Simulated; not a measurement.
Reactions of C4H10, SMILES `CC(C)C`.

Computed with an electronic-structure code on PBE0-D4/def2-TZVP structures; ΔE is electronic, products minus reactants. CCSD(T)/CBS adds triple-zeta CCSD(T) − MP2 to the extrapolated MP2 energy (def2 sets, frozen cores). This one scheme is used for every species, atoms too. DFT in def2-TZVPP. No spin–orbit coupling; open shells (•) take unrestricted orbitals. Spin–orbit coupling would lower the free atoms: a little for C. Elements past krypton have def2 core potentials. Bonds to Sn are less sure, by a few kJ/mol each and by 10 to 20 or more in all where they break to atoms, as the def2 sets lack core-valence functions. One conformer a species, not always the lowest.

```tsv
reaction	ωB97X-V (eV)	PBE0-D4 (eV)	CCSD(T)/CBS(def2) (eV)
`CC(C)C` + `CC(=O)O` → `CC(=O)OC(C)C` + CH₄	0.11	0.16	0.15
`CC(C)C` + `F[C](F)F`• → `C[C](C)C`• + `FC(F)F`	-0.39	-0.42	-0.40
`CC(C)C` + `[NH2][Al]([F])[F]` → `CC(C)[NH][Al]([F])[F]` + CH₄	0.22	0.21	0.25
`CC(C)C` + `NB(F)Cl` → `CC(C)NB(F)Cl` + CH₄	0.10	0.11	0.11
`CC(C)C` + `C=C[Si](N)(O)Cl` → `C=C[Si](N)(Cl)OC` + `CCC`	0.55	0.58	0.62
`CC(C)C` → 4 C• + 10 H•	56.52	56.77	56.50
`CC(C)C` + `[CH3]`• → `C[C](C)C`• + CH₄	-0.43	-0.48	-0.34
`CC(C)C` + `[SiH3]OBS` → `CSBO[SiH3]` + `CCC`	0.13	0.11	0.15
`CC(C)C` + `C[NH][SnH2][OH]` → `C[N](C)[SnH2][OH]` + `CCC`	0.35	0.34	0.36
`CC(C)C` → `C[CH]C`• + `[CH3]`•	4.10	3.95	4.13
```

Largest T1 diagnostic: 0.015, for `CC(=O)O`.

Wall-clock times of runs on species here (4 to 17 atoms): PBE0-D4/def2-TZVPP single point (20 runs), 0.25 to 7 s each on 2 to 4 threads, plus one NVIDIA H100 GPU for 6 of the runs; PBE0-D4/def2-TZVP vibrational analysis (13 runs), 1.7 s to 2.8 min each on 2 to 4 threads. They ran on various AMD EPYC, Arm Neoverse and Intel Xeon processors (where recorded). Some hosts and some GPUs were shared with other jobs. The program was a development build.
